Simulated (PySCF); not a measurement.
Species: C6H8FOS (doublet state).
Structure used (GFN2-xTB), in Å, numbered top down from 1:
```
atom  x, y, z in Å
C1    -2.465    0.122    0.586
C2    -1.342   -0.847    0.578
C3    -0.055   -0.522    0.209
C4     0.992   -1.415    0.168
S5     2.552   -0.759   -0.402
O6     2.590   -0.970   -1.854
C7     1.847    0.973   -0.174
F8     2.262    1.414    1.058
C9     0.334    0.872   -0.222
H10   -2.526    0.657   -0.362
H11   -2.321    0.874    1.366
H12   -3.411   -0.381    0.770
H13   -1.545   -1.863    0.878
H14    0.919   -2.456    0.417
H15    2.284    1.635   -0.925
H16   -0.103    1.626    0.435
H17   -0.018    1.051   -1.240
```

The hyperfine couplings belong to this conformer and change with its torsions.

Identity: `C[CH]C1=C[S@@](=O)[C@H](F)C1` [radical].

Method: PySCF 2.14.0, UKS B3LYP, pcH-1 on C F H O S, non-relativistic, mean-field spin-orbit, GIAO. Isolated species at its GFN2-xTB geometry (one conformer only). Couplings are sensitive to structure, and on GFN2-xTB geometries they can be far from those on DFT ones. No stability test was run, so a lower SCF solution isn't excluded. ⟨S²⟩ is 0.775 where a pure state has 0.75.

Task: Predict the first-order ENDOR lines of C4, C2, C3, C1, F8, H10/H11/H12, H13, H14, H17 and H16 under fast tumbling at B = 345.3 mT (X band).

Result: ν± = |νn ± a/2|, one line for each electron-spin manifold; νn = |g_N| × 7.62259 MHz/T × B.

```json
{"nuclei": "C4", "isotope": "13C", "g_N": "1.4048", "νn (MHz)": "3.70", "a_iso (MHz)": "58.74", "lower line (MHz)": "25.67", "upper line (MHz)": "33.07"}
{"nuclei": "C2", "isotope": "13C", "g_N": "1.4048", "νn (MHz)": "3.70", "a_iso (MHz)": "55.68", "lower line (MHz)": "24.14", "upper line (MHz)": "31.54"}
{"nuclei": "C3", "isotope": "13C", "g_N": "1.4048", "νn (MHz)": "3.70", "a_iso (MHz)": "-45.45", "lower line (MHz)": "19.03", "upper line (MHz)": "26.42"}
{"nuclei": "C1", "isotope": "13C", "g_N": "1.4048", "νn (MHz)": "3.70", "a_iso (MHz)": "-22.05", "lower line (MHz)": "7.33", "upper line (MHz)": "14.72"}
{"nuclei": "F8", "isotope": "19F", "g_N": "5.2577", "νn (MHz)": "13.84", "a_iso (MHz)": "8.34", "lower line (MHz)": "9.67", "upper line (MHz)": "18.01"}
{"nuclei": "H10/H11/H12", "isotope": "1H", "g_N": "5.5857", "νn (MHz)": "14.70", "a_iso (MHz)": "52.53", "lower line (MHz)": "11.56", "upper line (MHz)": "40.97"}
{"nuclei": "H13", "isotope": "1H", "g_N": "5.5857", "νn (MHz)": "14.70", "a_iso (MHz)": "-40.68", "lower line (MHz)": "5.64", "upper line (MHz)": "35.04"}
{"nuclei": "H14", "isotope": "1H", "g_N": "5.5857", "νn (MHz)": "14.70", "a_iso (MHz)": "-36.52", "lower line (MHz)": "3.56", "upper line (MHz)": "32.96"}
{"nuclei": "H17", "isotope": "1H", "g_N": "5.5857", "νn (MHz)": "14.70", "a_iso (MHz)": "-19.46", "lower line (MHz)": "4.97", "upper line (MHz)": "24.43"}
{"nuclei": "H16", "isotope": "1H", "g_N": "5.5857", "νn (MHz)": "14.70", "a_iso (MHz)": "-10.83", "lower line (MHz)": "9.29", "upper line (MHz)": "20.12"}
```

The rows for 13C, of low natural abundance, apply to labelled samples.

Task: Which pairs are centred on the nuclear Larmor frequency, and which on half the coupling?

Result: Centred on νn, since |a| < 2νn: F8, H17 and H16. Centred on |a|/2 and split by 2νn: C4, C2, C3, C1, H10/H11/H12, H13 and H14.

Task: At what field would the lower line of H13 fall to zero frequency?

Result: Where νn = |a|/2, that is B = 20.34 MHz/(5.5857 × 7.62259 MHz/T) = 478 mT, as far as first order holds there.

Couplings of abundant isotopes left out: H15 (1.9 MHz).

Nuclei that the bonding pattern makes equivalent are averaged, as if the motion that swaps them (rotation, inversion, ring flip) were fast. The three 1H nuclei of mean +52.5 MHz run from 3.7 to 89.5 MHz in the frozen geometry.

Time: 2.2 min wall (with the writing of density and orbital grids); peak memory 1.1 GiB. Hardware: one thread, Arm Neoverse V2 (aarch64), shared host with 96 logical CPUs at a one-minute load of 30.
